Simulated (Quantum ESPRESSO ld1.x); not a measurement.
All-electron atom: Cm2+ in [Rn] 5f8 (the NIST ground configuration). All-electron calculation, scalar-relativistic Kohn-Sham, rPW86 exchange with PBE correlation, spin-unpolarised, spherical densities, point nucleus. Program: ld1.x of Quantum ESPRESSO 7.5.

Unscreened Slater integrals over Kohn-Sham orbitals (cm^-1).

\begin{tabular}{lr}
integral & value \\ \hline
F0(5f,5f) & 158570 \\
F2(5f,5f) & 77101 \\
F4(5f,5f) & 49799 \\
F6(5f,5f) & 36371 \\
F0(5f,6p) & 129160 \\
F2(5f,6p) & 57540 \\
G2(5f,6p) & 39741 \\
G4(5f,6p) & 28844 \\
F0(5f,6s) & 149800 \\
G3(5f,6s) & 47876 \\
F0(5f,5d) & 189480 \\
F2(5f,5d) & 87957 \\
F4(5f,5d) & 56231 \\
G1(5f,5d) & 103540 \\
G3(5f,5d) & 63832 \\
G5(5f,5d) & 45506 \\
F0(5f,5p) & 197210 \\
F2(5f,5p) & 84129 \\
G2(5f,5p) & 67049 \\
G4(5f,5p) & 45658 \\
F0(6p,6p) & 115830 \\
F2(6p,6p) & 63208 \\
F0(6p,6s) & 127480 \\
G1(6p,6s) & 78092 \\
F0(6p,5d) & 142200 \\
F2(6p,5d) & 45896 \\
G1(6p,5d) & 13019 \\
G3(6p,5d) & 12445 \\
F0(6p,5p) & 144840 \\
F2(6p,5p) & 39499 \\
G0(6p,5p) & 6502.5 \\
G2(6p,5p) & 8912.3 \\
F0(6s,6s) & 145360 \\
F0(6s,5d) & 171600 \\
G2(6s,5d) & 29222 \\
F0(6s,5p) & 176160 \\
G1(6s,5p) & 15358 \\
F0(5d,5d) & 244600 \\
F2(5d,5d) & 129570 \\
F4(5d,5d) & 88373 \\
F0(5d,5p) & 261740 \\
F2(5d,5p) & 137010 \\
G1(5d,5p) & 171210 \\
G3(5d,5p) & 108110 \\
F0(5p,5p) & 284060 \\
F2(5p,5p) & 153250 \\
\end{tabular}

Derived for the open shells (J is the average intra-shell exchange parameter used in DFT+U). 5f: F4/F2 = 0.646, F6/F2 = 0.472, J = (286 F2 + 195 F4 + 250 F6)/6435 = 6349 cm^-1.

Timing: the run behind this took 1.5 s of wall time on one thread (processor not recorded).
